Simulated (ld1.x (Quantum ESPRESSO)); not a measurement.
# Pseudopotential generation for In (Z = 49): RRKJ, PBEsol, scalar-relativistic.

Input for ld1.x (Quantum ESPRESSO) 7.5:

```
&input
   title='In', zed=49., rel=1, dft='PBESOL', iswitch=3,
   config='[Kr] 4d10 5s1.5 5p1.5 5d-2',
   nld=3, rlderiv=3.35, eminld=-3.0, emaxld=5.0, deld=0.02
 /
 &inputp
   pseudotype=2, tm=.false., lloc=-1, rcloc=2.30,
   nlcc=.true., rcore=1.85,
   file_pseudopw='In.UPF', file_wfcaegen='ae.wfc', file_wfcncgen='nc.wfc', file_beta='beta', file_chi='chi'
 /
3
5S  1  0   1.50   0.00  1.80  1.80  0.0
5P  2  1   1.50   0.00  3.05  3.05  0.0
5D  3  2  -2.00   0.05  3.10  3.10  0.0
 &test
   configts(1)='5s1.5 5p1.5'
 /
```

Command:

```bash
ld1.x < In.in > In.out
```

Resulting log (shortened: banner, matrices, multipoles, cross overlaps and the repeated all-electron block are left out):

```
[... start of the log left out ...]
     s(3S/3S) =  1.000000  <r> =   0.3488  <r2> =    0.1392  r(max) =   0.3153
     s(3P/3P) =  1.000000  <r> =   0.3473  <r2> =    0.1400  r(max) =   0.3075
     s(4S/4S) =  1.000000  <r> =   0.8479  <r2> =    0.8143  r(max) =   0.7658
     s(4P/4P) =  1.000000  <r> =   0.9218  <r2> =    0.9727  r(max) =   0.8152
     s(3D/3D) =  1.000000  <r> =   0.3245  <r2> =    0.1251  r(max) =   0.2581
     s(4D/4D) =  1.000000  <r> =   1.1809  <r2> =    1.6758  r(max) =   0.9354
     s(5S/5S) =  1.000000  <r> =   2.5783  <r2> =    7.6297  r(max) =   2.1344
     s(5P/5P) =  1.000000  <r> =   3.6008  <r2> =   15.2892  r(max) =   2.8100

     ------------------------ End of All-electron run ------------------------

     --------------------- Generating NC pseudopotential ---------------------

      Generating local potential from pseudized AE potential:
      Matching radius rcloc =   2.3000

      Local pseudo, rcloc= 2.301 Estimated cut-off energy=     4.66 Ry

      Computing core charge for nlcc:

       r > 1.86 : true rho core
       r < 1.86 : rho core = a sin(br)/r    a=   3.18  b=   1.44

      Integrated core pseudo-charge :   5.44
     Message from routine compute phi:
     negative determinant

      ld=   0.466138 f2ae -1.140750 faenor  0.190886
           0        1242        1241   100.30140490406397

 %%%%%%%%%%%%%%%%%%%%%%%%%%%%%%%%%%%%%%%%%%%%%%%%%%%%%%%%%%%%%%%%%%%%%%%%%%%%%%
     Error in routine compute_chi (1):
     n is too large
 %%%%%%%%%%%%%%%%%%%%%%%%%%%%%%%%%%%%%%%%%%%%%%%%%%%%%%%%%%%%%%%%%%%%%%%%%%%%%%

     stopping ...
```

The run stopped because the Bessel-function wave could not be built (negative determinant in compute_phi), and the routine for χ then failed on it.

The run took about 0.09 s on one core of a shared server CPU.
